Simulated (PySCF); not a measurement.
Compound: C6H14B (charge -1).
Structure used (PBE0-D3(BJ)/def2-SVP), in Å, numbered top down from 1:
```xyz
21
C6H14B angstrom
C      3.1808   -1.0579    0.6486
C      2.1944   -0.1081   -0.0241
C      0.7289   -0.5096    0.0809
B     -0.3122    0.5199   -0.6643
C     -1.8585    0.0420   -0.4840
C     -2.6350    0.3815    0.7641
C     -3.0005    1.0192   -0.5482
H      2.9616   -1.1590    1.7261
H      4.2311   -0.7255    0.5539
H      3.1142   -2.0711    0.2147
H      2.3186    0.9055    0.4008
H      2.4609   -0.0041   -1.0925
H      0.4660   -0.6059    1.1564
H      0.6175   -1.5349   -0.3349
H     -0.0252    0.5966   -1.8857
H     -0.2008    1.6699   -0.1638
H     -2.1153   -0.9501   -0.8907
H     -3.3414   -0.3412    1.1934
H     -2.1263    1.0011    1.5122
H     -3.9538    0.7259   -1.0077
H     -2.7441    2.0748   -0.6966
```

Computed, not measured: PBE0-D3(BJ)/def2-SVP geometry optimisation, gas phase (PySCF).

Masses are those of the commonest isotopes; rigid-rotor values at the optimised geometry. The values belong to one conformer with, in the numbering `[CH3:1][CH2:2][CH2:3][BH2-:4][CH:5]1[CH2:6][CH2:7]1`, C1–C2–C3–B4 -179°, C2–C3–B4–C5 -179°, C3–B4–C5–C6 83°.

(1) Give the principal moments of inertia and the rotational constants in GHz.

(2) Classify the top.

(3) Is it planar, by Δ = Ic − Ia − Ib?

(4) Give the other two planar moments, Paa and Pbb, and the rms extents of the mass along the axes.

(5) List the rotational levels J(Ka,Kc) to J = 2 (MHz).

(6) Which lines would a microwave search look for?

(7) Estimate the classical rotational partition function at 50 K, 200 K and 298.15 K.

Answers

(1) Ia = 59.84, Ib = 560.13, Ic = 582.75 u·Å²; 505379 MHz·u·Å²/I gives 8445, 902.2 and 867.2 MHz, that is A = 8.4454, B = 0.9022, C = 0.8672 GHz.

(2) A near-prolate asymmetric top: κ = (2 × 902.2 − 8445 − 867.2)/(8445 − 867.2) = -0.99.

(3) Not planar: Δ = Ic − Ia − Ib = -37.23 u·Å². For a rigid frame Δ = −2 Σ m c², so Σ m c² = 18.61 u·Å² lies off the ab plane: 12.72 from hydrogen and 5.89 from heavier atoms. The atom farthest from that plane is 1.58 Å away.

(4) Paa = Σ m a² = (Ib + Ic − Ia)/2 = 541.52 and Pbb = Σ m b² = (Ia + Ic − Ib)/2 = 41.23 u·Å². With the mass M = 97.12 u, the rms extents √(P/M) along a, b and c are 2.36, 0.65, 0.44 Å.

(5) Above 0(0,0):
J = 1: 1(0,1) 1769, 1(1,1) 9313, 1(1,0) 9348
J = 2: 2(0,2) 5308, 2(1,2) 12817, 2(1,1) 12922, 2(2,1) 35551, 2(2,0) 35551
The levels of one J sum to (2J + 1)J(J + 1)(A + B + C)/3.

(6) The dipole components (about the centre of mass, as the species is charged) are |μa| = 1.31 D, |μb| = 2.60 D, |μc| = 0.57 D. Intensities carry the squares of the components, which stand as 0.26 : 1.00 : 0.05 (a : b : c). Some lines, for components of 0.1 D or more:

```json
{"type": "a", "branch": "R", "J(Ka,Kc)": "2(1,1) ← 1(1,0)", "MHz": "3574", "lower level (cm⁻¹)": "0.312"}
{"type": "a", "branch": "R", "J(Ka,Kc)": "3(2,1) ← 2(2,0)", "MHz": "5309", "lower level (cm⁻¹)": "1.186"}
{"type": "a", "branch": "R", "J(Ka,Kc)": "4(0,4) ← 3(0,3)", "MHz": "7077", "lower level (cm⁻¹)": "0.354"}
{"type": "c", "branch": "Q", "J(Ka,Kc)": "5(1,5) ← 5(0,5)", "MHz": "7301", "lower level (cm⁻¹)": "0.885"}
{"type": "c", "branch": "Q", "J(Ka,Kc)": "2(1,2) ← 2(0,2)", "MHz": "7508", "lower level (cm⁻¹)": "0.177"}
{"type": "b", "branch": "Q", "J(Ka,Kc)": "1(1,0) ← 1(0,1)", "MHz": "7578", "lower level (cm⁻¹)": "0.059"}
{"type": "b", "branch": "Q", "J(Ka,Kc)": "2(1,1) ← 2(0,2)", "MHz": "7613", "lower level (cm⁻¹)": "0.177"}
{"type": "b", "branch": "Q", "J(Ka,Kc)": "4(1,3) ← 4(0,4)", "MHz": "7737", "lower level (cm⁻¹)": "0.590"}
{"type": "a", "branch": "R", "J(Ka,Kc)": "5(2,4) ← 4(2,3)", "MHz": "8847", "lower level (cm⁻¹)": "1.599"}
{"type": "c", "branch": "R", "J(Ka,Kc)": "4(1,3) ← 3(0,3)", "MHz": "14814", "lower level (cm⁻¹)": "0.354"}
{"type": "c", "branch": "Q", "J(Ka,Kc)": "3(2,2) ← 3(1,2)", "MHz": "22577", "lower level (cm⁻¹)": "0.610"}
{"type": "b", "branch": "Q", "J(Ka,Kc)": "4(2,3) ← 4(1,4)", "MHz": "22857", "lower level (cm⁻¹)": "0.837"}
{"type": "c", "branch": "R", "J(Ka,Kc)": "2(2,1) ← 1(1,1)", "MHz": "26238", "lower level (cm⁻¹)": "0.311"}
{"type": "b", "branch": "R", "J(Ka,Kc)": "4(2,3) ← 3(1,2)", "MHz": "29655", "lower level (cm⁻¹)": "0.610"}
{"type": "b", "branch": "Q", "J(Ka,Kc)": "4(3,1) ← 4(2,2)", "MHz": "37802", "lower level (cm⁻¹)": "1.599"}
{"type": "b", "branch": "R", "J(Ka,Kc)": "3(3,1) ← 2(2,0)", "MHz": "43112", "lower level (cm⁻¹)": "1.186"}
{"type": "c", "branch": "R", "J(Ka,Kc)": "4(3,1) ← 3(2,1)", "MHz": "44881", "lower level (cm⁻¹)": "1.363"}
{"type": "b", "branch": "Q", "J(Ka,Kc)": "5(4,2) ← 5(3,3)", "MHz": "52924", "lower level (cm⁻¹)": "3.155"}
{"type": "c", "branch": "Q", "J(Ka,Kc)": "4(4,1) ← 4(3,1)", "MHz": "52924", "lower level (cm⁻¹)": "2.860"}
{"type": "c", "branch": "R", "J(Ka,Kc)": "4(4,1) ← 3(3,1)", "MHz": "60002", "lower level (cm⁻¹)": "2.624"}
```

(7) Point group C1, symmetry number σ = 1; q = (√π/σ)·√((kT/h)³/(ABC)), k/h = 20836.6 MHz/K: 23200 at 50 K, 185000 at 200 K, 338000 at 298.15 K.

Whether it is a minimum is left open (no frequencies). The geometry's basis has no diffuse functions, a weakness for an anion. No vibrational averaging or centrifugal distortion is included, and the geometry carries the error of its method. A rigid rotor knows nothing of internal rotation, which can split or shift real lines. Quadrupole hyperfine structure (11B) is left out.

Timing: the PBE0-D3(BJ)/def2-SVP geometry optimisation behind this (21 atoms in its input) took 2.7 min (wall time) on one thread (processor not recorded).
